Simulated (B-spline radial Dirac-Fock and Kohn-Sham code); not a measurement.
# Core-level shifts of thorium with charge state

Calculated with a B-spline atomic structure program, using Dirac-Fock energy differences between relaxed states, corrected for Breit and QED terms. Each ion is free and in its tabulated ground configuration. Correlation energy is missing from these numbers.

Reference: Th⁴¹⁺, [Kr] 4d10 4f3, with L2 21429.2 eV, L3 18036.6 eV, M1 6899.1 eV, M3 5753.6 eV, N1 2879.6 eV, Kα1 (K-L3) 93345.7 eV, Kβ1 (K-M3) 105628.7 eV, Lℓ (L3-M1) 11137.5 eV. Shifts from it, in eV (a dash: the subshell is empty, belongs to an open shell averaged over j, or its hole state is left out as unreliable):

```tsv
ion	configuration	L2	L3	M1	M3	N1	Kα1	Kβ1	Lℓ
Th⁴²⁺	[Kr] 4d10 4f2	+86.0	+86.4	+85.7	+84.9	+70.8	-1.99	-0.49	+0.68
Th⁴³⁺	[Kr] 4d10 4f1	+173.5	+174.3	+172.8	+171.1	+142.5	-4.02	-0.83	+1.50
Th⁴⁴⁺	[Kr] 4d10	+262.4	+263.6	+261.2	+258.6	+214.9	-6.10	-1.03	+2.49
Th⁴⁵⁺	[Kr] 4d9	+357.1	+357.7	+346.4	+343.0	+283.8	-4.68	+10.02	+11.31
Th⁴⁶⁺	[Kr] 4d8	+453.0	+452.9	+432.5	+428.3	+353.2	-3.19	+21.41	+20.39
Th⁴⁷⁺	[Kr] 4d7	+550.1	+549.2	+519.5	+514.4	+423.1	-1.62	+33.16	+29.74
Th⁴⁸⁺	[Kr] 4d6	+648.3	+646.7	+607.4	+601.5	+493.6	+0.01	+45.27	+39.36
Th⁴⁹⁺	[Kr] 4d5	+747.7	+745.3	+696.1	+689.3	+564.7	+1.72	+57.73	+49.24
```

Over this range L2 (2p1/2) moves by +747.7 eV and Kα1 by +1.7 eV: a line is a difference of two levels that shift in the same direction.
